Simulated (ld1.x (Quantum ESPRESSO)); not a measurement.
## Scattering properties, PAW potential for radium (Ra)

```
Element                 : radium
Generator               : ld1.x (Quantum ESPRESSO) 7.5
Type                    : PAW
Functional              : PBEsol
Relativity              : scalar-relativistic
Frozen core             : [Xe] 4f14 5d10
Valence charge          : 10
Reference configuration : 6s2 6p6 6d0 7s0 7p0 (charge +2)
Partial waves           : 6s (bound): rcut 2.30, rcutus 2.75 bohr; 7s (bound, empty): rcut 2.30, rcutus 2.75 bohr; 6p (bound): rcut 3.15, rcutus 3.60 bohr; 7p (bound, empty): rcut 3.15, rcutus 3.60 bohr; 6d (bound, empty): rcut 2.35, rcutus 2.75 bohr; 6d channel at -0.2 Ry: rcut 2.35, rcutus 2.75 bohr; 5f channel at 0.53 Ry: rcut 2.45, rcutus 3.20 bohr; 5f channel at 2.2 Ry: rcut 2.45, rcutus 3.20 bohr
Local potential         : all-electron potential smoothed inside 2.15 bohr (lloc = -1)
Core correction         : a·sin(br)/r model core inside 1.35 bohr
Augmentation charge     : BESSEL, radius 2.25 bohr
```

The phase is arctan(r·u′/u) with u = r·R(r), unwrapped; energies in Ry, scanned from -5 to 5 Ry. A pole is an energy at which the radial function vanishes at the test radius. The pseudo phase is shifted by a multiple of π to meet the all-electron one at the reference energy, and phase errors are pseudo minus all-electron; the curves can meet again beyond the range given. Levels narrower than the energy grid can be missing from the lists of poles.

For each channel, where are the poles, and over which energies does the pseudopotential scatter like the atom?

```csv
channel,radius (bohr),reference energy (Ry),"poles, all-electron","poles, pseudo",unbroken range about the reference energy with phases within 0.05 rad,phase error 1 Ry above the reference energy (rad)
s,3.92,-0.92,"-3.46, 0.18, 4.73","-3.46, 0.18, 1.04",below 0.9,-0.000
p,3.92,-0.62,"-2.04, 1.24","-2.91, -2.04, 0.87",-2.2 to -0.3,-0.051
d,3.92,-0.85,"-0.43, 2.97","-0.43, 2.87",below 3.8,-0.000
f,3.92,0.53,"-0.48, 1.71","-0.13, 1.72",0.2 to 3.1,+0.002
```

The ghost test of this file was not conclusive. Its overlap operator is not positive definite in a basis up to 400 Ry (lowest eigenvalue p -0.19), so the file is unfit for use: the generalised eigenproblem breaks down once the basis is large enough, and its test numbers describe a broken file.

Phases in the s channel:

```csv
E (Ry),all-electron,pseudo
-5.00,1.437,1.437
-4.48,1.425,1.425
-3.96,1.407,1.407
-3.44,-1.665,-1.665
-2.92,-1.763,-1.763
-2.40,-1.809,-1.809
-1.88,-1.895,-1.895
-1.36,-2.169,-2.169
-0.84,-3.908,-3.908
-0.32,-4.571,-4.571
0.20,-4.715,-4.716
0.72,-4.800,-4.810
1.24,-4.896,-7.991
1.76,-5.111,-8.158
2.28,-6.508,-8.854
2.80,-7.549,-10.515
3.32,-7.719,-10.801
3.84,-7.788,-10.893
4.36,-7.830,-10.941
4.88,-7.862,-10.973
```

Time and hardware: the run behind this took 4.5 s (wall time) on one thread (processor not recorded).
